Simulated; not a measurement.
The numbers below are computed, except where a source is named.
Question: The mean radii <r> (bohr) of the occupied orbitals of an atom or ion are listed with their occupations. Level of theory: non-relativistic Kohn-Sham, TPSS, spin-polarised, spherical densities, point nucleus; meta-GGA in the generalised Kohn-Sham scheme (a radial shooting solver on a logarithmic mesh with Libxc functionals).

orbital  occ.      <r>
1s up       1  0.01425
1s down     1  0.01425
2s up       1  0.05932
2s down     1  0.05932
2p up       3  0.04995
2p down     3  0.04995
3s up       1   0.1461
3s down     1   0.1461
3p up       3   0.1381
3p down     3   0.1381
3d up       5   0.1190
3d down     5   0.1190
4s up       1   0.3039
4s down     1   0.3039
4p up       3   0.3014
4p down     3   0.3013
4d up       5   0.2933
4d down     5   0.2933
4f up       7   0.2727
4f down     7   0.2727
5s up       1   0.6047
5s down     1   0.6047
5p up       3   0.6223
5p down     3   0.6223
5d up       5   0.6669
5d down     5   0.6667
6s up       1    1.326
6s down     1    1.319
5f up       7   0.8151
5f down     7   0.8123
6p up       3    1.457
6p down     3    1.449
6d up       2    1.949
7s up       1    3.249
7s down     1    3.320
7p up       1    3.812

Name the element and its charge. Open shells, if any, are filled with parallel spins first.

Answer: Z = 106, seaborgium, charge +1: Sg+ in [Rn] 5f14 6d2 7s2 7p1. The 1s radius gives Z: for a bare nucleus <r> = 1.5/Z, 0.01415 bohr for Z = 106, and screening makes it slightly larger (0.01425 here). The occupations add up to 105, and the charge is Z minus that.

Timing: the run behind this needed 0.36 s on one thread (processor not recorded).
